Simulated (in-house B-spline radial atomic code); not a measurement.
Ac⁶⁺. Computed with a B-spline radial atomic code. Model: all-electron spherical atom, spin shells full or empty, radial basis limit, no spin-orbit coupling, Breit or QED, empty-state partial waves extrapolated as (l+1/2)^-4, RPA, G0W0 and static COHSEX of the highest shell as one setting changes (uncorrelated shells keep exact exchange).

Empty levels are discrete states of a finite basis, so the steps are uneven.

Without the two-electron picture change, core correlation of heavy ions comes too large.

Given: element Ac; charge 6; filled core Xe; hamiltonian one-electron scalar X2C; mean-field start r2SCAN; highest l of empty states 9; nuclear rms radius 5.6697 fm; lowest nl shells left uncorrelated 0; highest mean-field shell 6p up; box radius 9.29 bohr.

Shell: 4f 7 7, 5d 5 5, 6s 1 1, 6p 3 0 (electrons up and down).

```csv
highest empty level kept (hartree),RPA correlation energy (hartree),G0W0 level (eV),G0W0 minus most complete (meV),COHSEX level (eV),linearised minus solved G0W0 (meV)
16.33,-1.8088,-84.281,256.9,-85.998,-16.1
32.67,-2.5474,-84.386,152.3,-86.252,-16.9
57.17,?,?,?,?,?
98,-3.7963,-84.471,67.9,-86.481,-17.5
163.33,-4.5413,-84.496,42.1,-86.556,-17.6
294,-5.3969,-84.514,24.7,-86.615,-17.8
490,?,?,?,?,?
980,-6.5007,-84.53,8.1,-86.669,-17.9
1960,-6.9051,-84.534,4.3,-86.682,-17.9
4083.3,-7.1875,-84.537,1.7,-86.69,-17.9
9800,-7.3896,-84.538,0.5,-86.693,-17.9
32667,-7.5165,-84.538,0,-86.694,-17.9
```

Question: What follows for highest empty level kept = 57.17?

Answer: RPA correlation energy -3.143 hartree; G0W0 level -84.436 eV; G0W0 minus most complete 102.5 meV; COHSEX level -86.381 eV; linearised minus solved G0W0 -17.2 meV.

Question: What follows for highest empty level kept = 490?

Answer: RPA correlation energy -5.9946 hartree; G0W0 level -84.523 eV; G0W0 minus most complete 15.3 meV; COHSEX level -86.647 eV; linearised minus solved G0W0 -17.8 meV.

Run times: 12 timed runs behind this took 3 to 5.7 s of wall time each (median 4.5 s), on one thread of Arm Neoverse V1. The hosts were shared, so the times are rough.
